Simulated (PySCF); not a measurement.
Isomers of H6OSi3. Gas-phase values, no solvent. One relaxed conformer stands for each flexible species; it need not be the lowest. Strings in code marks are SMILES.

Method: r2SCAN-D4/def2-TZVP run with PySCF. All candidates: neutral, multiplicity 1. Delta-SCF ions had no search for a lower state. Excitations are Tamm–Dancoff values on a coarser integration grid. The basis has no diffuse functions, so Rydberg states are missing or too high.

```yaml
LUMO: -2.66 eV
S1 excitation (TDA): 4.15 eV
vertical ionisation energy (Delta-SCF): 7.75 eV
```

Problem. Say which member has these values.
A. `[SiH3][Si@@H]1O[SiH2]1`
B. `O[SiH]1[SiH2][SiH2]1` (H–O–Si–Si torsion 43°)
C. `O[Si](=[SiH2])[SiH3]` (H–O–Si–Si torsion 29°)
D. `O/[SiH]=[SiH]\[SiH3]` (H–O–Si–Si torsion 156°)

Solution. D, `O/[SiH]=[SiH]\[SiH3]` (H–O–Si–Si torsion 156°). The others give `O[Si](=[SiH2])[SiH3]` (H–O–Si–Si torsion 29°): -2.69 eV, 3.76 eV, 7.62 eV; `[SiH3][Si@@H]1O[SiH2]1`: -1.81 eV, 4.82 eV, 8.73 eV; `O[SiH]1[SiH2][SiH2]1` (H–O–Si–Si torsion 43°): -2.09 eV, 4.05 eV, 8.50 eV
